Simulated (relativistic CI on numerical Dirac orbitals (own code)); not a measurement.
## Level scheme of Fl⁴¹⁺

Method of calculation: Dirac-Coulomb-Breit CI, orbitals from a KLI potential per configuration, QED by a radiative potential, unscaled Slater integrals (own radial code, finite nucleus).

Configurations in the expansion (outside the closed core [Kr] 4d10 4f14): 5s²5p⁶5d⁵, 5s²5p⁶5d⁴5f, 5s²5p⁵5d⁶, 5s²5p⁶5d⁴5g, 5s²5p⁶5d⁴6s, 5s²5p⁵5d⁵5f, 5s5p⁶5d⁶, 5s²5p⁶5d³5f6s, 5s²5p⁶5d⁴6p, 5s²5p⁵5d⁵5g, 5s5p⁶5d⁵5f, 5s²5p⁶5d³6s6p, 5s²5p⁶5d⁴7s, 5s²5p⁶5d³6s², 5s²5p⁶5d²5f6s², 5s²5p⁶5d²5g6s², 5s²5p⁵5d³5f6s², 5p⁶5d⁷, 5p⁵5d⁸, 5p⁵5d⁷5f. Double excitations out of closed p, d and f shells are left out; levels of such configurations are missing from the list, as are those of other unlisted configurations, and high levels can miss mixing partners. These lack a partner that the ground configuration has and come out too high: 5s²5p⁵5d⁵5g.

The lowest level is 5s²5p⁶5d⁵ ²D5/2, with 27 % of that term; Hund's rules for 5s²5p⁶5d⁵ give ⁶S with J = 5/2, of which the calculation keeps J, while another term leads.

| No. | Configuration | Term | J | E (cm⁻¹) | % | Next component (%) | Lifetime (s) | jj configuration (%) |
| --- | --- | --- | --- | --- | --- | --- | --- | --- |
| 1 | 5s²5p⁶5d⁵ | ²D | 5/2 | 0 | 27 | 22 ⁴P |  | 5d5/2 (98) |
| 2 | 5s²5p⁶5d⁵ | ⁶S | 5/2 | 313026 | 30 | 23 ⁴P | 1.10e-06 | 5d3/2^3 5d5/2^2 (98) |
| 3 | 5s²5p⁶5d⁵ | ⁴G | 7/2 | 345386 | 29 | 25 ²F | 2.42e-06 | 5d3/2^3 5d5/2^2 (99) |
| 4 | 5s²5p⁶5d⁵ | ²H | 11/2 | 351209 | 46 | 28 ⁴G |  | 5d3/2^3 5d5/2^2 (99) |
| 5 | 5s²5p⁶5d⁵ | ⁴D | 3/2 | 351725 | 38 | 25 ⁴P | 1.18e-06 | 5d3/2^3 5d5/2^2 (99) |
| 6 | 5s²5p⁶5d⁵ | ²G | 9/2 | 365793 | 36 | 22 ⁴F | 6.56e-04 | 5d3/2^3 5d5/2^2 (99) |
| 7 | 5s²5p⁶5d⁵ | ²D | 5/2 | 378118 | 40 | 22 ²F | 5.79e-05 | 5d3/2^3 5d5/2^2 (98) |
| 8 | 5s²5p⁶5d⁵ | ²F | 7/2 | 388536 | 40 | 37 ²G | 6.68e-05 | 5d3/2^3 5d5/2^2 (99) |
| 9 | 5s²5p⁶5d⁵ | ²S | 1/2 | 391116 | 36 | 33 ⁴P | 1.82e-04 | 5d3/2^3 5d5/2^2 (97) |
| 10 | 5s²5p⁶5d⁵ | ²D | 3/2 | 446919 | 66 | 17 ⁴F | 1.36e-05 | 5d3/2^3 5d5/2^2 (97) |
| 11 | 5s²5p⁶5d⁵ | ⁶S | 5/2 | 655966 | 39 | 25 ²D | 5.80e-07 | 5d3/2^2 5d5/2^3 (97) |
| 12 | 5s²5p⁶5d⁵ | ⁴D | 7/2 | 681610 | 52 | 42 ⁴G | 9.90e-07 | 5d3/2^2 5d5/2^3 (99) |
| 13 | 5s²5p⁶5d⁵ | ⁴G | 11/2 | 684425 | 51 | 48 ²I | 1.48e-06 | 5d3/2^2 5d5/2^3 (99) |
| 14 | 5s²5p⁶5d⁵ | ⁴G | 9/2 | 689540 | 65 | 34 ²G | 1.48e-06 | 5d3/2^2 5d5/2^3 (99) |
| 15 | 5s²5p⁶5d⁵ | ²I | 13/2 | 701193 | 99 | 1 5s²5p⁵5d⁵5f ²I | 7.45e-06 | 5d3/2^2 5d5/2^3 (99) |
| 16 | 5s²5p⁶5d⁵ | ⁴D | 1/2 | 702269 | 79 | 19 ²S | 7.88e-07 | 5d3/2^2 5d5/2^3 (99) |
| 17 | 5s²5p⁶5d⁵ | ²F | 5/2 | 710683 | 42 | 33 ⁴D | 1.07e-06 | 5d3/2^2 5d5/2^3 (99) |
| 18 | 5s²5p⁶5d⁵ | ⁴P | 3/2 | 712071 | 54 | 36 ⁴F | 6.10e-07 | 5d3/2^2 5d5/2^3 (99) |
| 19 | 5s²5p⁶5d⁵ | ²H | 9/2 | 729980 | 51 | 48 ⁴F | 9.59e-07 | 5d3/2^2 5d5/2^3 (99) |
| 20 | 5s²5p⁶5d⁵ | ²G | 7/2 | 733660 | 60 | 36 ²F | 3.01e-06 | 5d3/2^2 5d5/2^3 (99) |
| 21 | 5s²5p⁶5d⁵ | ²D | 3/2 | 738829 | 81 | 18 ⁴D | 2.27e-06 | 5d3/2^2 5d5/2^3 (97) |
| 22 | 5s²5p⁶5d⁵ | ⁴F | 5/2 | 740959 | 66 | 26 ²D | 8.82e-07 | 5d3/2^2 5d5/2^3 (99) |
| 23 | 5s²5p⁶5d⁵ | ⁴P | 1/2 | 760194 | 50 | 44 ²P | 1.27e-06 | 5d3/2^2 5d5/2^3 (95) |
| 24 | 5s²5p⁶5d⁵ | ²G | 7/2 | 762080 | 49 | 31 ²F | 1.80e-06 | 5d3/2^2 5d5/2^3 (98) |
| 25 | 5s²5p⁶5d⁵ | ²G | 9/2 | 784250 | 81 | 11 ²H | 3.39e-06 | 5d3/2^2 5d5/2^3 (99) |
| 26 | 5s²5p⁶5d⁵ | ²P | 3/2 | 823843 | 74 | 23 ²D | 3.19e-06 | 5d3/2^2 5d5/2^3 (99) |
| 27 | 5s²5p⁶5d⁵ | ²D | 5/2 | 840275 | 82 | 9 ²F | 1.98e-06 | 5d3/2^2 5d5/2^3 (98) |
| 28 | 5s²5p⁶5d⁵ | ⁴P | 5/2 | 1035466 | 33 | 25 ²F | 3.96e-07 | 5d3/2 5d5/2^4 (98) |
| 29 | 5s²5p⁶5d⁵ | ²F | 7/2 | 1062850 | 28 | 26 ⁴F | 5.70e-07 | 5d3/2 5d5/2^4 (99) |
| 30 | 5s²5p⁶5d⁵ | ²H | 11/2 | 1068994 | 53 | 26 ²I | 7.44e-07 | 5d3/2 5d5/2^4 (99) |
| 31 | 5s²5p⁶5d⁵ | ⁴D | 3/2 | 1071216 | 33 | 27 ²D | 4.63e-07 | 5d3/2 5d5/2^4 (99) |
| 32 | 5s²5p⁶5d⁵ | ²G | 9/2 | 1086000 | 47 | 20 ⁴F | 8.02e-07 | 5d3/2 5d5/2^4 (99) |
| 33 | 5s²5p⁶5d⁵ | ²D | 5/2 | 1100156 | 55 | 23 ²F | 7.37e-07 | 5d3/2 5d5/2^4 (98) |
| 34 | 5s²5p⁶5d⁵ | ²G | 7/2 | 1108221 | 47 | 37 ²F | 7.92e-07 | 5d3/2 5d5/2^4 (99) |
| 35 | 5s²5p⁶5d⁵ | ²S | 1/2 | 1124073 | 39 | 39 ²P | 7.84e-07 | 5d3/2 5d5/2^4 (97) |
| 36 | 5s²5p⁶5d⁵ | ²D | 3/2 | 1177478 | 73 | 14 ²P | 6.40e-07 | 5d3/2 5d5/2^4 (98) |
| 37 | 5s²5p⁶5d⁵ | ²D | 5/2 | 1439965 | 35 | 23 ²F | 3.51e-07 | 5d5/2^5 (99) |
| 38 | 5s²5p⁶5d⁴5f | ⁴G° | 5/2 | 1730380 | 27 | 22 ²F° | 5.38e-10 | 5d3/2^4 5f5/2 (92) |
| 39 | 5s²5p⁵5d⁶ | ⁴G° | 11/2 | 1741072 | 43 | 29 ⁶F° | 6.54e-11 | 5p3/2^3 5d5/2^2 (97) |
| 40 | 5s²5p⁵5d⁶ | ⁴D° | 7/2 | 1758657 | 31 | 21 ²F° | 3.16e-11 | 5p3/2^3 5d5/2^2 (84) |
| 41 | 5s²5p⁵5d⁶ | ²D° | 5/2 | 1762152 | 31 | 24 ⁴P° | 6.16e-11 | 5p3/2^3 5d5/2^2 (97) |
| 42 | 5s²5p⁵5d⁶ | ⁴F° | 9/2 | 1775995 | 39 | 24 ²G° | 5.85e-11 | 5p3/2^3 5d5/2^2 (97) |
| 43 | 5s²5p⁵5d⁶ | ²P° | 1/2 | 1803513 | 42 | 21 ⁴D° | 6.11e-11 | 5p3/2^3 5d5/2^2 (97) |
| 44 | 5s²5p⁵5d⁶ | ⁴D° | 7/2 | 1836008 | 31 | 23 ²F° | 2.85e-11 | 5p3/2^3 5d5/2^2 (85) |
| 45 | 5s²5p⁵5d⁶ | ²P° | 3/2 | 1863787 | 34 | 19 ⁴P° | 1.04e-11 | 5p3/2^3 5d5/2^2 (92) |

Energies count from the lowest computed level; ° marks odd parity; lifetimes are radiative, by E1, M1, E2, M2, E3 decay to levels of this space only; some are left blank where a channel outside the calculation adds to the decay or the decay crosses a small, uncertain gap. Filled j subshells are mostly left out of the jj labels.

The mean weight of the leading LS term, summed over parents, in these 45 levels is 49 %, and that of the leading jj configuration (from the same eigenvectors) 97 %, so jj coupling describes them better and the LS labels are nominal.

At this charge energies of transitions that change n are usually good to better than 1 %, and those within a shell (Δn = 0) to a few per cent.

LS names give the leading component of a level, which can be under half, so a name can repeat, a term be missing and a line seem to break the LS rules.

The run behind this took 15 s (wall time) on one thread of Intel Xeon Platinum 8488C (Sapphire Rapids). The host was shared, so the time is rough.
